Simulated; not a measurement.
Reactions of C$_{2}$H$_{6}$ClFSi (`FC([SiH3])CCl`).

Computed with an electronic-structure code on PBE0-D4/def2-TZVP structures; ΔE is electronic, products minus reactants. CBS: MP2 limit from def2 TZ/QZ plus the TZ coupled-cluster correction, frozen cores. This one scheme is used for every species. Functionals use def2-TZVPP. def2 core potentials past Kr. For Sn, Te outer-core shells are correlated without core-valence functions, which leaves a few kJ/mol of doubt a bond. Each species was taken in one conformer, which may not be the lowest.

| reaction | ωB97M-V (kJ/mol) | MP2/CBS(def2) (kJ/mol) | B2PLYP (kJ/mol) | CCSD(T)/CBS(def2) (kJ/mol) |
| --- | --- | --- | --- | --- |
| `FC([SiH3])CCl` + `C#C[SiH](Cl)OC` → `C#C[SiH]([SiH3])Cl` + `COC(F)CCl` | 113 | 122 | 112 | 112 |
| `FC([SiH3])CCl` + NH₃ → `NC(F)[SiH3]` + `CCl` | 4 | 11 | 1 | 9 |
| `FC([SiH3])CCl` + `CN[SiH2]Cl` → `CN([SiH3])[SiH2]Cl` + `FCCCl` | -73 | -82 | -75 | -77 |
| `FC([SiH3])CCl` + `NC=O` → `O=CNC(F)[SiH3]` + `CCl` | 9 | 12 | 8 | 10 |
| `FC([SiH3])CCl` + `CC(C)S` → `CC(C)S[SiH3]` + `FCCCl` | -77 | -87 | -79 | -81 |
| `FC([SiH3])CCl` + `[CH3][AlH][TeH]` → `[CH3][AlH][Te][SiH3]` + `FCCCl` | -84 | -100 | -86 | -90 |
| `FC([SiH3])CCl` + `[SiH3][TeH]` → `[SiH3][Te]CCl` + `FC[SiH3]` | 26 | 11 | 20 | 18 |
| `FC([SiH3])CCl` + `[OH][Sn]([F])([F])[F]` → `[F][Sn]([F])([F])[O][SiH3]` + `FCCCl` | -117 | -126 | -125 | -124 |
| `FC([SiH3])CCl` + `OC[SiH2]S` → `[SiH3]OC[SiH2]S` + `FCCCl` | -110 | -117 | -117 | -113 |
| `FC([SiH3])CCl` + `[SiH3][SnH3]` → `ClC[SiH2][SnH3]` + `FC[SiH3]` | -17 | -21 | -16 | -18 |

Largest T1 diagnostic: 0.016, for `NC=O`.

Wall-clock times of runs on species here (4 to 15 atoms): PBE0-D4/def2-TZVPP single point (25 runs), 0.3 to 14 s each on 2 to 8 threads, plus one NVIDIA H100 GPU for 2 of the runs; PBE0-D4/def2-TZVP vibrational analysis (18 runs), 7 s to 4.9 min each on 2 to 8 threads. They ran on various AMD EPYC and Arm Neoverse processors (where recorded). Some hosts and some GPUs were shared, and the program was a development build.
